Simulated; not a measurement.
Isolated molecules relaxed with PBE0-D4/def2-TZVP; ΔE leaves out vibrations. CCSD(T)/CBS is the MP2 limit (def2-TZVPP, def2-QZVPP) plus CCSD(T) − MP2 in def2-TZVPP, frozen cores. This one scheme is used for every species. Functionals use def2-TZVPP. B3LYP here is the variant with VWN-RPA as its local correlation; programs differ in this. For Se outer-core shells are correlated without core-valence functions, which leaves a few kJ/mol of doubt a bond. Scalar relativity is left out up to krypton. One conformer a species, not always the lowest.

Reaction (cleavage of the Si–B bond): `CB[SiH2]SC` + H₂Se → `CS[SiH2][SeH]` + `BC`

```csv
level,ΔE (kJ/mol),difference from CCSD(T)/CBS
PBE-D4,-72.4,9.3
r2SCAN-D4,-77.6,4.1
PBE0-D4,-76.2,5.5
B3LYP-D4,-78.2,3.5
ωB97X-V,-76.3,5.4
ωB97M-V,-80.8,0.9
B2PLYP,-81.0,0.7
PBE,-71.9,9.8
r2SCAN,-77.9,3.8
PBE0,-75.8,5.9
B3LYP,-76.9,4.8
HF/def2-TZVPP,-84.7,-3.0
MP2/def2-TZVPP,-88.0,-6.3
SCS-MP2/def2-TZVPP,-85.0,-3.3
CCSD/def2-TZVPP,-76.4,5.3
CCSD(T)/def2-TZVPP,-76.5,5.2
HF/def2-QZVPP,-84.6,-2.9
MP2/def2-QZVPP,-91.0,-9.3
SCS-MP2/def2-QZVPP,-87.5,-5.8
HF/CBS(def2),-84.6,-2.9
MP2/CBS(def2),-93.2,-11.5
CCSD/CBS(def2),-81.6,0.1
CCSD(T)/CBS,-81.7,0
```

Largest T1 diagnostic among the species: 0.011.

From PBE to PBE0 (25 % exact exchange), in def2-TZVPP and without D4, ΔE moves by −3.9 kJ/mol.

CCSD(T)/CBS has its own doubt, a few kJ/mol and more with outer-core shells, so smaller differences from it don't rank the levels.

Wall times of runs on species here (3 to 14 atoms): PBE-D4/def2-TZVPP single point (4 runs), 0.8 to 4.2 s each; B3LYP-D4/def2-TZVPP single point (4 runs), 0.81 to 7.5 s each; wB97M-V/def2-TZVPP single point (4 runs), 1.8 to 14 s each; CCSD(T)/def2-TZVPP single point (4 runs), 1.4 s to 7.3 min each. They ran on 2 to 4 threads of AMD EPYC 7R13 or Arm Neoverse V1 (where recorded). Some hosts were shared with other jobs. The program was a development build.
